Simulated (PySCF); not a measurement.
Compound: C3H11AlO2S2.
SMILES: `C[S@+]([AlH3-])CS(C)(=O)=O`

The calculation used TDDFT CAM-B3LYP/def2-SVPD, vertical, gas phase, core orbitals frozen in the response in PySCF. One conformer (not necessarily the lowest) at the PBE0-D3(BJ)/def2-SVP geometry, without solvent, vibrations or thermal averaging. Torsions of this conformer, `[CH3:1][S@+:2]([AlH3-:3])[CH2:4][S:5]([CH3:6])(=[O:7])=[O:8]`: C1–S2–C4–S5 -73°, S2–C4–S5–C6 -172°.

```
state  E (eV)  E (hartree)       f   main configurations (H = HOMO, L = LUMO)
   S1    6.43       0.2364  0.0053               H-2→L+1 (62%), H-2→L+2 (14%)
   S2    6.66       0.2447  0.0017        H→L+1 (41%), H→L+2 (26%), H→L (16%)
   S3    6.75       0.2481  0.0011  H-1→L+1 (35%), H-1→L+2 (30%), H-1→L (14%)
   S4    7.19       0.2642   0.013        H→L+1 (45%), H→L+2 (19%), H→L (14%)
   S5    7.27       0.2673   0.029  H-2→L (31%), H-2→L+2 (18%), H-2→L+1 (16%)
   S6    7.36       0.2705   0.073  H-1→L+1 (42%), H-1→L+2 (25%), H-1→L (10%)
   S7    7.50       0.2757   0.085        H→L (33%), H→L+2 (23%), H→L+3 (20%)
   S8    7.63       0.2803   0.019                 H-2→L (29%), H-2→L+3 (27%)
   S9    7.67       0.2817   0.062      H-1→L+3 (55%), H-1→L (9%), H-2→L (8%)
  S10    7.74       0.2843   0.036    H-1→L (17%), H-3→L+1 (9%), H-1→L+2 (9%)
```

Triplets (Tamm–Dancoff): T1 5.92 eV, H-2→L+1 (58%), H-2→L+2 (13%); T2 6.19 eV, H→L+1 (32%), H→L+2 (30%), H→L (14%); T3 6.26 eV, H-1→L+2 (32%), H-1→L+1 (32%), H-1→L (13%); T4 6.66 eV, H-2→L+3 (48%).

The lowest singlet lies at 6.43 eV (193 nm, vacuum ultraviolet) and is weak; its leading configuration is HOMO-2→LUMO+1 (62%). The most intense listed level is S7 at 7.50 eV (165 nm, f = 0.085), 1.07 eV above S1. Löwdin shares by element: HOMO hydrogen 55% or more, aluminium 36%; LUMO sulfur 34%, aluminium 9%, carbon 8% or more (atoms not listed hold the other 49%). The oscillator strengths of these states sum to 0.324; summed over the whole spectrum of an exact calculation they would give the number of electrons, 90 (Thomas–Reiche–Kuhn). The listed states span 1.30 eV, and the widest gap between neighbours is 0.44 eV (S3 to S4). Weighted by f, the mean energy of these states is 7.48 eV. All these states lie below the vertical ionisation energy of 10.16 eV (ΔSCF). Singlets were solved by full linear response, triplets in the Tamm–Dancoff approximation.

The TDDFT CAM-B3LYP/def2-SVPD run behind this (19 atoms in its input) needed 10 min (wall time) on one thread of Arm Neoverse V1, with a peak memory of 1.4 GiB. The host was shared with other jobs, which can slow a run.
